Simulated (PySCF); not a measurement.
A PySCF script (with the pyscf-properties extension) for the NMR shieldings of `N(/[H])=C1/C[CH2][Ge@@H](/[CH]=C/F)[CH2]1`, C6H10FGeN, on a GFN2-xTB geometry:

```python
import basis_set_exchange as bse
import numpy as np
from pyscf import gto, dft
from pyscf.prop import nmr

atoms = """
N    -1.475444    1.075649   -1.847264
C    -1.326619    0.670806   -0.666881
C    -1.867271   -0.604063   -0.056497
C    -0.687561   -1.417754    0.484733
Ge    0.616144   -0.027310    1.096445
C     2.373287   -0.212664    0.267533
C     2.555588    0.123711   -0.995033
F     3.740319   -0.012808   -1.611484
C    -0.462821    1.431926    0.284712
H    -2.059872    0.486571   -2.438508
H    -2.445599   -1.175042   -0.786988
H    -2.532420   -0.328356    0.766307
H    -0.235139   -1.995873   -0.321971
H    -1.006686   -2.120458    1.252082
H     0.792561    0.078613    2.597726
H     3.204445   -0.611939    0.829295
H     1.806222    0.536228   -1.656857
H    -1.090263    1.902104    1.042634
H     0.091326    2.209910   -0.232283
"""
names = dict.fromkeys(["N", "C", "Ge", "F", "H"], "pcSseg-1")
basis = {el: gto.basis.parse(bse.get_basis(n, elements=[el], fmt="nwchem")) for el, n in names.items()}
mol = gto.M(atom=atoms, basis=basis, charge=0, verbose=0)
mf = dft.RKS(mol, xc="PBE0")
mf.grids.level = 2
mf.grids.alignment = dft.numint.BLKSIZE   # the property module wants whole blocks of grid points
mf.conv_tol = 1e-9
mf.kernel()

calc = nmr.RKS(mf)   # GIAO
C = mf.mo_coeff
Co = C[:, mf.mo_occ > 0]
resp = mf.gen_response(singlet=True, hermi=2)
def vind(x):   # induced exchange potential for any number of trial vectors
    d = np.einsum("pi,xij,qj->xpq", C, 2 * x.reshape(-1, C.shape[1], Co.shape[1]), Co, optimize=True)
    return np.einsum("xpq,pi,qj->xij", resp(d - d.transpose(0, 2, 1)), C, Co, optimize=True).ravel()
mo1, _ = nmr.rhf.solve_mo1(calc, with_cphf=vind)
sigma = calc.kernel(mo1)
for i, s in enumerate(sigma):   # ppm
    print("%2d %-2s %9.2f" % (i, mol.atom_pure_symbol(i), np.trace(s) / 3))
```

Task: Give the expected output.

Result: 
```
 0 N     -71.08
 1 C      -2.24
 2 C     142.81
 3 C     167.91
 4 Ge   1415.80
 5 C      78.97
 6 C      18.81
 7 F     242.65
 8 C     160.38
 9 H      21.64
10 H      29.55
11 H      29.39
12 H      30.62
13 H      30.14
14 H      26.89
15 H      26.08
16 H      24.86
17 H      29.62
18 H      29.68
```

These numbers come from an equivalent density-fitted implementation of the same equations, which agrees with the script to about 0.01 ppm for H and up to a few tenths of a ppm for heavy atoms, so last digits may differ.

Relativistic effects, spin–orbit coupling among them, are left out; they matter for Ge and for the light atoms bonded to it.

Size and cost of the density-fitted run: 227 basis functions, 52 s wall time on 1 thread of an Arm Neoverse V2, shared host; peak memory 1.1 GiB.
